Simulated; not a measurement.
`C[B](C)[InH2]` + `O=C(O)c1ccc(Cl)cc1` → `COC(=O)c1ccc(Cl)cc1` + `C[BH][InH2]`  (substitution at a C–B bond)

Program: an electronic-structure code. Geometries: PBE0-D4/def2-TZVP. ΔE: electronic, gas phase. CCSD(T)/CBS is the MP2 limit (def2-TZVPP, def2-QZVPP) plus CCSD(T) − MP2 in def2-TZVPP, frozen cores. DFT in def2-TZVPP. Elements past krypton have def2 core potentials. For In outer-core shells are correlated without core-valence functions, which leaves a few kJ/mol of doubt a bond. Each species was taken in one conformer, which may not be the lowest.

| species | PBE energy (Eh) |
| --- | --- |
| `C[B](C)[InH2]` | -295.84457 |
| `O=C(O)c1ccc(Cl)cc1` | -879.92777 |
| `COC(=O)c1ccc(Cl)cc1` | -919.18283 |
| `C[BH][InH2]` | -256.55393 |

Question: Work out ΔE.

Answer: ΔE = (-919.18283) + (-256.55393) − (-295.84457) − (-879.92777) = 0.03558 Eh = +93.4 kJ/mol. CCSD(T)/CBS gives +91.5 kJ/mol.

Largest T1 diagnostic among the species: 0.014.

Leaving LDA and LC-ωPBE aside and taking each functional with its dispersion term where it has one, the values, not all of them listed here, spread over 8.7 kJ/mol, from ωB97X-V to HSE06-D4. In def2-TZVPP, CCSD(T) changes the Hartree–Fock value by +13.1 kJ/mol (the triples alone add +0.7 kJ/mol) and MP2 changes it by +19.8 kJ/mol. At CCSD(T), def2-SVP lies −10.1 kJ/mol from the extrapolated value and def2-TZVPP −3.3 kJ/mol.

Wall-clock times of runs on species here: PBE0-D4/def2-TZVP vibrational analysis (3 runs), 96 s to 2.5 min each. They ran on 2 to 4 threads of various AMD EPYC, Arm Neoverse and Intel Xeon processors, plus one NVIDIA H100 GPU for one of the runs. Shared hosts and GPUs; development build.
